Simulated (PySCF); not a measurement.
Isomers of C7H9O2P, mass 156.034 u with the commonest isotopes. The calculation used PBE0-D3(BJ)/def2-SVP geometry optimisation, gas phase (PySCF 2.14.0). One conformer each, none proved a minimum here; rigid rotors.

Question: Order these by rotational constant A, smallest first.
A. `[CH3:1][P@:2](=[O:3])([OH:4])[c:5]1[cH:6][cH:7][cH:8][cH:9][cH:10]1` with C1–P2–O4–H 169°, C1–P2–C5–C6 -113°
B. `[CH3:1][C@@H:2]1[CH2:3][P@@:4]1(=[O:5])[c:6]1[cH:7][cH:8][o:9][cH:10]1` with C3–P4–C6–C7 24°
C. `[CH2:1]=[CH:2][C:3]1=[C:4]([CH3:5])[P@:6]1(=[O:7])[C:8]([CH3:9])=[O:10]` with C1–C2–C3–C4 -178°, C4–P6–C8–C9 161°

Answer: C (1375 MHz), A (2376 MHz), B (2654 MHz).

Question: Order these by rotational constant B, smallest first.
A. `[CH2:1]=[CH:2][C:3]1=[C:4]([CH3:5])[P@:6]1(=[O:7])[C:8]([CH3:9])=[O:10]` with C1–C2–C3–C4 -178°, C4–P6–C8–C9 161°
B. `[CH3:1][P@:2](=[O:3])([OH:4])[c:5]1[cH:6][cH:7][cH:8][cH:9][cH:10]1` with C1–P2–O4–H 169°, C1–P2–C5–C6 -113°
C. `[CH3:1][C@@H:2]1[CH2:3][P@@:4]1(=[O:5])[c:6]1[cH:7][cH:8][o:9][cH:10]1` with C3–P4–C6–C7 24°

Answer: C (730.2 MHz), B (785.4 MHz), A (868.9 MHz).

Question: Order these by rotational constant C, smallest first.
A. `[CH2:1]=[CH:2][C:3]1=[C:4]([CH3:5])[P@:6]1(=[O:7])[C:8]([CH3:9])=[O:10]` with C1–C2–C3–C4 -178°, C4–P6–C8–C9 161°
B. `[CH3:1][P@:2](=[O:3])([OH:4])[c:5]1[cH:6][cH:7][cH:8][cH:9][cH:10]1` with C1–P2–O4–H 169°, C1–P2–C5–C6 -113°
C. `[CH3:1][C@@H:2]1[CH2:3][P@@:4]1(=[O:5])[c:6]1[cH:7][cH:8][o:9][cH:10]1` with C3–P4–C6–C7 24°

Answer: C (637.1 MHz), B (691.0 MHz), A (771.7 MHz).

```csv
SMILES,point group,Ia (u·Å²),Ib (u·Å²),Ic (u·Å²),κ,μa (D),μb (D),μc (D)
C[P@](=O)(O)c1ccccc1,C1,212.72,643.50,731.41,-0.89,2.27,2.31,0.50
C=CC1=C(C)[P@]1(=O)C(C)=O,C1,367.56,581.65,654.85,-0.68,1.50,0.24,1.67
C[C@@H]1C[P@@]1(=O)c1ccoc1,C1,190.42,692.14,793.24,-0.91,0.98,3.91,0.03
```

Timing: 3 timed runs behind this (PBE0-D3(BJ)/def2-SVP geometry optimisation; inputs of 19 atoms) needed 3.6 to 4.5 min of wall time each, on one thread of various Arm Neoverse processors. The hosts were shared with other jobs.
